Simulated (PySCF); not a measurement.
C2H9ClSi3. Atoms are numbered in the order given.

```xyz
15

C     -2.1486    -1.0705     0.6129
Si    -1.2460    -0.4067    -0.8986
C      0.0953    -1.6284    -1.5051
Si     1.5170    -1.1233    -0.3308
Si     0.4997     1.0057    -0.1665
Cl     0.3073     1.9005     1.7127
H     -1.4338    -1.3746     1.3942
H     -2.8044    -0.2976     1.0437
H     -2.7692    -1.9443     0.3548
H     -2.2176     0.0251    -1.9537
H      0.3828    -1.3675    -2.5403
H     -0.1831    -2.6961    -1.4959
H      1.4125    -1.8505     0.9727
H      2.8997    -1.3034    -0.8738
H      1.0193     2.0332    -1.1205
```

Geometry optimised at r2SCAN-D4/def2-SVP. The structure was generated by enumeration; whether it is a known compound was not checked.

The numbers are results of PBE0/def2-TZVP run with PySCF, not measurements.

ESP charges are fitted to the potential on shells at 1.4 to 2.0 van der Waals radii. Atomic charges (e):

```json
[
 {"atom": "C1", "ESP fit": "-0.76", "Löwdin": "-0.45", "meta-Löwdin": "-0.59", "Mulliken": "(withheld)", "IAO": "-0.72"},
 {"atom": "Si2", "ESP fit": "0.63", "Löwdin": "0.16", "meta-Löwdin": "0.54", "Mulliken": "(withheld)", "IAO": "0.66"},
 {"atom": "C3", "ESP fit": "-0.72", "Löwdin": "-0.49", "meta-Löwdin": "-0.67", "Mulliken": "-0.43", "IAO": "-0.83"},
 {"atom": "Si4", "ESP fit": "0.38", "Löwdin": "0.16", "meta-Löwdin": "0.36", "Mulliken": "0.09", "IAO": "0.46"},
 {"atom": "Si5", "ESP fit": "-0.17", "Löwdin": "-0.16", "meta-Löwdin": "0.29", "Mulliken": "0.21", "IAO": "0.34"},
 {"atom": "Cl6", "ESP fit": "-0.11", "Löwdin": "0.17", "meta-Löwdin": "-0.30", "Mulliken": "(withheld)", "IAO": "-0.32"},
 {"atom": "H7", "ESP fit": "0.21", "Löwdin": "0.14", "meta-Löwdin": "0.13", "Mulliken": "0.15", "IAO": "0.16"},
 {"atom": "H8", "ESP fit": "0.20", "Löwdin": "0.14", "meta-Löwdin": "0.14", "Mulliken": "0.15", "IAO": "0.17"},
 {"atom": "H9", "ESP fit": "0.20", "Löwdin": "0.13", "meta-Löwdin": "0.13", "Mulliken": "0.14", "IAO": "0.16"},
 {"atom": "H10", "ESP fit": "-0.14", "Löwdin": "-0.02", "meta-Löwdin": "-0.09", "Mulliken": "-0.02", "IAO": "-0.11"},
 {"atom": "H11", "ESP fit": "0.20", "Löwdin": "0.15", "meta-Löwdin": "0.14", "Mulliken": "(withheld)", "IAO": "0.17"},
 {"atom": "H12", "ESP fit": "0.21", "Löwdin": "0.14", "meta-Löwdin": "0.14", "Mulliken": "(withheld)", "IAO": "0.16"},
 {"atom": "H13", "ESP fit": "-0.08", "Löwdin": "-0.02", "meta-Löwdin": "-0.08", "Mulliken": "(withheld)", "IAO": "-0.10"},
 {"atom": "H14", "ESP fit": "-0.08", "Löwdin": "-0.03", "meta-Löwdin": "-0.07", "Mulliken": "(withheld)", "IAO": "-0.10"},
 {"atom": "H15", "ESP fit": "0.04", "Löwdin": "-0.03", "meta-Löwdin": "-0.06", "Mulliken": "0.00", "IAO": "-0.09"}
]
```

### Question
Complete the blanks. (An estimate is asked for; the answer gives what the named calculation found.)

### Answer

- C1, Mulliken: -0.48
- Si2, Mulliken: 0.18
- Cl6, Mulliken: -0.26
- H11, Mulliken: 0.15
- H12, Mulliken: 0.14
- H13, Mulliken: 0.00
- H14, Mulliken: -0.01

### Question
Give the Mayer and Wiberg (Löwdin basis) orders of the bonds. (Estimate from the structure and the level; the computed values follow.)

### Answer

```json
[
 {"bond": "C1–Si2", "Mayer": "1.00", "Wiberg": "1.21"},
 {"bond": "Si2–C3", "Mayer": "0.94", "Wiberg": "1.12"},
 {"bond": "C3–Si4", "Mayer": "0.96", "Wiberg": "1.16"},
 {"bond": "Si2–Si5", "Mayer": "0.94", "Wiberg": "1.01"},
 {"bond": "Si4–Si5", "Mayer": "0.94", "Wiberg": "1.06"},
 {"bond": "Si5–Cl6", "Mayer": "1.08", "Wiberg": "1.78"},
 {"bond": "C1–H7", "Mayer": "0.94", "Wiberg": "0.90"},
 {"bond": "C1–H8", "Mayer": "0.95", "Wiberg": "0.90"},
 {"bond": "C1–H9", "Mayer": "0.94", "Wiberg": "0.90"},
 {"bond": "Si2–H10", "Mayer": "0.94", "Wiberg": "0.90"},
 {"bond": "C3–H11", "Mayer": "0.92", "Wiberg": "0.84"},
 {"bond": "C3–H12", "Mayer": "0.92", "Wiberg": "0.87"},
 {"bond": "Si4–H13", "Mayer": "0.94", "Wiberg": "0.92"},
 {"bond": "Si4–H14", "Mayer": "0.94", "Wiberg": "0.93"},
 {"bond": "Si5–H15", "Mayer": "0.91", "Wiberg": "0.92"}
]
```
